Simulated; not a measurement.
The numbers below are computed, except where a source is named.
Ionisation of neutral lawrencium, [Rn] 5f14 7s2 7p1, to Lr+, [Rn] 5f14 7s2, under several functionals. Scalar-relativistic Kohn-Sham, spin-polarised, spherical densities, point nucleus; open shells are filled with parallel spins first (spin-orbit coupling, left out, can overturn this in heavy ions); a radial shooting solver on a logarithmic mesh with Libxc functionals.

functional                                      E(Lr) (hartree)  Exc (hartree)  IE (eV)  -e(HOMO) (eV)  <r> HOMO (bohr)  IE error (eV)
Wu-Cohen GGA                                        -37547.0060      -580.4768    3.987          2.110            5.096         -0.973
BP86                                                -37552.5912      -586.0078    4.108          2.194            5.103         -0.852
RPBE                                                -37550.2500      -583.7238    3.972          2.105            5.160         -0.988
XLYP                                                -37552.3596      -585.7346    3.861          1.890            5.248         -1.099
LDA (Slater exchange, Perdew-Wang correlation)      -37531.1546      -564.8919    4.078          2.138            5.129         -0.882
exchange-only PBE                                   -37542.5956      -575.9743    3.568          1.717            5.524         -1.392
SOGGA                                               -37539.7696      -573.3479    3.930          2.067            5.122         -1.030

NIST Atomic Spectra Database: 4.96 eV (measured). Closest: BP86. The Delta-SCF values span 0.54 eV, the total energies 21.44 hartree. The highest occupied level is 7p. Open shells are spherical and high-spin; term and fine-structure splittings are not resolved. Spin-orbit splitting is averaged out at the scalar-relativistic level.

Timing: 14 timed runs behind this needed 0.57 to 0.93 s of wall time each (median 0.61 s), on one thread (processor not recorded).
